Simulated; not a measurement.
Gas-phase electronic energies from the program, PBE0-D4/def2-TZVP geometries. CCSD(T)/CBS is the MP2 limit (def2-TZVPP, def2-QZVPP) plus CCSD(T) − MP2 in def2-TZVPP, frozen cores. This one scheme is used for every species. Functionals use def2-TZVPP. B3LYP here is the variant with VWN-RPA as its local correlation; programs differ in this. Elements past krypton have def2 core potentials. For Sn outer-core shells are correlated without core-valence functions, which leaves a few kJ/mol of doubt a bond. One conformer a species, not always the lowest.

Consider the cleavage of the B–Sn bond: `[BH2][SnH2][CH2]F` + `N=CO` → `BN=CO` + `F[CH2][SnH3]`.

`[BH2][SnH2][CH2]F`:

```xyz
10

B     1.262    0.396    1.583
Sn   -0.600    0.507    0.335
C    -0.405   -0.749   -1.431
F     0.775   -0.441   -2.097
H     1.704    1.356    2.136
H     1.827   -0.648    1.715
H    -1.013    2.084   -0.185
H    -1.939   -0.107    1.217
H    -0.373   -1.805   -1.150
H    -1.238   -0.592   -2.122
```

`N=CO`:

Cartesian coordinates in Å:
```
N 0.461 0.736 0.567
C -0.213 0.026 -0.224
O -0.106 -1.305 -0.250
H 0.252 1.721 0.447
H -0.942 0.366 -0.962
H 0.549 -1.544 0.421
```

`BN=CO`:

Cartesian coordinates in Å:
```
B 0.970 0.252 -1.179
N 0.086 -0.154 -0.227
C -0.722 -0.557 0.619
O -1.140 0.138 1.690
H 0.563 0.826 -2.150
H 2.139 0.036 -1.022
H -1.194 -1.540 0.589
H -0.701 0.999 1.679
```

`F[CH2][SnH3]`:

Cartesian coordinates in Å:
```
F 0.083 0.341 -2.023
C -0.154 0.841 -0.752
Sn 0.125 -0.722 0.726
H -1.177 1.224 -0.718
H 0.537 1.668 -0.572
H 1.729 -1.295 0.645
H -0.175 -0.063 2.275
H -0.968 -1.993 0.418
```

```tsv
level	ΔE (kcal/mol)	difference from CCSD(T)/CBS
PBE-D4	-31.6	-4.8
r2SCAN-D4	-31.3	-4.5
PBE0-D4	-30.1	-3.3
B3LYP-D4	-31.3	-4.5
ωB97X-V	-28.4	-1.6
ωB97M-V	-29.5	-2.7
B2PLYP	-30.2	-3.4
PBE	-31.8	-5.0
r2SCAN	-31.4	-4.6
PBE0	-30.2	-3.4
B3LYP	-31.6	-4.8
HF/def2-TZVPP	-26.6	0.2
MP2/def2-TZVPP	-28.1	-1.3
SCS-MP2/def2-TZVPP	-27.6	-0.8
CCSD/def2-TZVPP	-26.8	0.0
CCSD(T)/def2-TZVPP	-27.4	-0.6
HF/def2-QZVPP	-26.6	0.2
MP2/def2-QZVPP	-27.8	-1.0
SCS-MP2/def2-QZVPP	-27.3	-0.5
HF/CBS(def2)	-26.6	0.2
MP2/CBS(def2)	-27.5	-0.7
CCSD/CBS(def2)	-26.2	0.6
CCSD(T)/CBS	-26.8	0
```

Largest T1 diagnostic among the species: 0.015.

In def2-TZVPP, CCSD(T) changes the Hartree–Fock value by −0.9 kcal/mol (the triples alone add −0.6 kcal/mol) and MP2 changes it by −1.6 kcal/mol. From PBE to PBE0 (25 % exact exchange), in def2-TZVPP and without D4, ΔE moves by +1.5 kcal/mol.

CCSD(T)/CBS has its own doubt, a few kJ/mol and more with outer-core shells, so smaller differences from it don't rank the levels.

Wall-clock times of runs on species here (6 to 10 atoms): PBE-D4/def2-TZVPP single point (4 runs), 0.9 to 3.1 s each on 2 to 4 threads; B3LYP-D4/def2-TZVPP single point (4 runs), 1.1 to 4.3 s each on 2 to 4 threads; wB97X-V/def2-TZVPP single point (4 runs), 2.7 to 11 s each on 2 to 4 threads; MP2/def2-QZVPP single point (3 runs), 11 to 22 s each on 2 to 4 threads; CCSD(T)/def2-TZVPP single point (4 runs), 8 s to 2.4 min each on 2 to 4 threads; CCSD(T)/def2-QZVPP single point, 9.2 min on 2 threads. They ran on various Arm Neoverse and Intel Xeon processors. The hosts were shared, and the program was a development build.
